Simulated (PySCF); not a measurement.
Cl₃Ga, charge +1, doublet, at a GFN2-xTB geometry (such geometries of metal compounds can be far from the true shape) (a state made from the parent by changing its charge; the spin is typed, not shown lowest); BHANDHLYP/6-31G in PySCF.

Starting point, a job that works:

Here is a job for PySCF.
```python
from pyscf import gto, scf, dft

mol = gto.Mole()
mol.atom = '''
    Ga    0.000000   -0.000000   -0.000000
    Cl   -1.780605   -1.145461   -0.192405
    Cl    0.073565    1.985527   -0.756258
    Cl    1.707040   -0.840066    0.948662
'''
mol.basis = '6-31g'
mol.charge = 1
mol.spin = 1
mol.verbose = 4
mol.build()

mf = dft.UKS(mol)
mf.xc = 'bhandhlyp'
mf.kernel()
```

It converges to -3304.69858 Eh.

Edit:
```diff
 mf = dft.UKS(mol)
-mf.xc = 'bhandhlyp'
+mf.xc = '0.5*HF + B88, LYP'
 mf.kernel()
```

What does the program do after this edit?

The exchange weights add up to more than one. The run ends without an error, but with the wrong result: -3383.22261 Eh against -3304.69858 Eh for the correct input (-78.52 Eh). Signs: functional in use 0.5*HF + B88, LYP in place of bhandhlyp.

Edit:
```diff
 mf = dft.UKS(mol)
-mf.xc = 'bhandhlyp'
+mf.xc = '50*HF + 0.5*B88, LYP'
 mf.kernel()
```

Predict the outcome of the edited job.

Exact exchange was typed in per cent. The run ends without an error, but with the wrong result: -11518.54550 Eh against -3304.69858 Eh for the correct input (-8213.85 Eh). Signs: functional in use 50*HF + 0.5*B88, LYP in place of bhandhlyp; <S^2> 0.75 in place of 0.76.
